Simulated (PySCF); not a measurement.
HClFGaO, singlet, at a GFN2-xTB geometry (such geometries of metal compounds can be far from the true shape).

Here is a job for PySCF.
```python
from pyscf import gto, scf, solvent

mol = gto.Mole()
mol.atom = '''
    Ga    0.04115177   -0.20647953    0.12911652
    F    -1.25848463   -1.40073536    0.20520878
    Cl   -0.16447060    1.56060113   -0.91195305
    O     1.43507699   -0.74075535    1.02477718
    H     1.36604110   -1.59669267    1.45549337
'''
mol.basis = '6-31g*'
mol.verbose = 4
mol.build()

mf = scf.RHF(mol)
mf = mf.PCM()
mf.with_solvent.method = 'IEF-PCM'
mf.with_solvent.eps = 4.7113
mf.with_solvent.vdw_scale = 1.1
mf.kernel()
mf.analyze()
```

Q: What does this run give for the number of basis functions, HOMO energy, nuclear repulsion energy, HOMO-LUMO gap, total energy, dipole moment?

A: 
```
Property                           Value
-------------------------  -------------
number of basis functions             80
HOMO energy                    -13.12 eV
nuclear repulsion energy     367.9239 Eh
HOMO-LUMO gap                   15.22 eV
total energy               -2557.4657 Eh
dipole moment                     0.97 D
```
